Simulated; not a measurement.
Species: C2H6Si, SMILES `CC=[SiH2]` (charge 0, multiplicity 1).

Problem. Give a relaxed geometry from B3LYP-D3(BJ)/def2-TZVP run with an electronic-structure code.

Solution. One answer among several that fit: the end point of this relaxation (other conformers can exist; outside a Z-matrix the atoms follow the SMILES, hydrogens last).
Bonds (Å): C1–C2 1.500, C1–H4 1.091, C1–H5 1.095, C1–H6 1.095, C2–Si3 1.709, C2–H7 1.087, Si3–H8 1.472, Si3–H9 1.475. Bond angles (°): C2–C1–H4 112.3, C2–C1–H5 111.2, C2–C1–H6 111.2, H4–C1–H5 107.6, H4–C1–H6 107.6, H5–C1–H6 106.7, C1–C2–Si3 127.4, C1–C2–H7 115.6, Si3–C2–H7 117.0, C2–Si3–H8 122.1, C2–Si3–H9 122.2, H8–Si3–H9 115.7.
